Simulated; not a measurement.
Results of a calculation; reference values are marked as such.
Bh VI, 102 electrons, occupied as [Rn] 5f14 6d2.

Level of theory: Dirac Kohn-Sham, LDA (Slater exchange, Perdew-Wang correlation), spin-unpolarised, spherical densities, point nucleus; open shells are shared between the two j in proportion to 2j + 1 (a radial shooting solver on a logarithmic mesh with Libxc functionals).

Energy parts (eV):
part                       energy
total                 -1139059.54
kinetic                1573378.93
electron-nucleus      -3101975.35
Hartree                 406405.89
exchange-correlation    -16869.01

Orbitals (lengths in bohr, moments of r in powers of bohr; r(max) is where P^2 peaks):
1s1/2: occ. 2; eigenvalue (eV) -170099.5; r(max) 0.005889
2s1/2: occ. 2; eigenvalue (eV) -33852.29; r(max) 0.03763
2p1/2: occ. 2; eigenvalue (eV) -32761.53; r(max) 0.02536
2p3/2: occ. 4; eigenvalue (eV) -24350.10; r(max) 0.03653
3s1/2: occ. 2; eigenvalue (eV) -8981.958; r(max) 0.1078
3p1/2: occ. 2; eigenvalue (eV) -8494.535; r(max) 0.09871
3p3/2: occ. 4; eigenvalue (eV) -6481.221; r(max) 0.1205
3d3/2: occ. 4; eigenvalue (eV) -5773.194; r(max) 0.09141
3d5/2: occ. 6; eigenvalue (eV) -5411.132; r(max) 0.09686
4s1/2: occ. 2; eigenvalue (eV) -2531.303; r(max) 0.2387
4p1/2: occ. 2; eigenvalue (eV) -2304.312; r(max) 0.2337
4p3/2: occ. 4; eigenvalue (eV) -1741.206; r(max) 0.2742
4d3/2: occ. 4; eigenvalue (eV) -1402.110; r(max) 0.2602
4d5/2: occ. 6; eigenvalue (eV) -1307.326; r(max) 0.2709
4f5/2: occ. 6; eigenvalue (eV) -860.6164; r(max) 0.2229
4f7/2: occ. 8; eigenvalue (eV) -833.2859; r(max) 0.2274
5s1/2: occ. 2; eigenvalue (eV) -663.6354; r(max) 0.4789
5p1/2: occ. 2; eigenvalue (eV) -566.5292; r(max) 0.4861
5p3/2: occ. 4; eigenvalue (eV) -410.8026; r(max) 0.5641
5d3/2: occ. 4; eigenvalue (eV) -273.6434; r(max) 0.5882
5d5/2: occ. 6; eigenvalue (eV) -251.2064; r(max) 0.6113
5f5/2: occ. 6; eigenvalue (eV) -93.8986; r(max) 0.6806
5f7/2: occ. 8; eigenvalue (eV) -89.7674; r(max) 0.6947
6s1/2: occ. 2; eigenvalue (eV) -153.5107; r(max) 0.9738
6p1/2: occ. 2; eigenvalue (eV) -121.4337; r(max) 1.036
6p3/2: occ. 4; eigenvalue (eV) -92.3436; r(max) 1.235
6d3/2: occ. 0.8; eigenvalue (eV) -56.2161; r(max) 1.500
6d5/2: occ. 1.2; eigenvalue (eV) -53.5718; r(max) 1.572

The highest occupied level is 6d5/2 at -53.572 eV. For comparison, the ionisation energy in NIST's Atomic Spectra Database is 62.1 eV (semi-empirical). In exact Kohn-Sham theory the highest level is minus the ionisation energy, but local and semilocal functionals leave it too shallow, through self-interaction and a potential that decays too fast; potentials with the right tail come closer. Summed over all electrons, <r^2> = 42.34 bohr^2, which gives a Langevin (diamagnetic) susceptibility term of -33.5 x 10^-6 cm^3/mol.

Beside tabulated values, note that spin-unpolarised runs miss the spin-polarisation part of the exchange energy of open shells.

The calculation behind this took 0.22 s on one thread (processor not recorded).
